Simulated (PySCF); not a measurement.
C5H7F, SMILES F[C@@H]1[C@@H](C=C1)C.

Coordinates come from a B3LYP-D3(BJ)/def2-SVP optimisation. The structure was generated by enumeration; whether it is a known compound was not checked.

Two levels are set side by side: TDDFT-PBE/def2-SVPD (PySCF) and TDDFT-CAM-B3LYP/def2-SVPD (PySCF). Vertical, same geometry. The lowest singlet is HOMO−2→LUMO 62 %, HOMO→LUMO 28 %, HOMO−1→LUMO 10 % with PBE and HOMO→LUMO 83 % with the other functional; states are paired by order. Differences are taken from unrounded values.

| quantity | TDDFT-CAM-B3LYP | TDDFT-PBE | TDDFT-PBE minus TDDFT-CAM-B3LYP |
|---|---|---|---|
| lowest singlet excitation (eV) | 6.92 | 6.02 | -0.90 |
| lowest triplet excitation (TDA) (eV) | 4.23 | 4.32 | 0.09 |
| first bright state (f over 0.05) (eV) | 6.92 | 6.78 | -0.15 |
| its oscillator strength | 0.14 | 0.09 | -0.05 |

A lower first singlet is the usual sign of a functional without exact exchange. Differences between two approximate levels are no errors against the true value.

Rough cost on one machine, each run with all the roots and properties that it gave: TDDFT-CAM-B3LYP against TDDFT-PBE about 9 times.
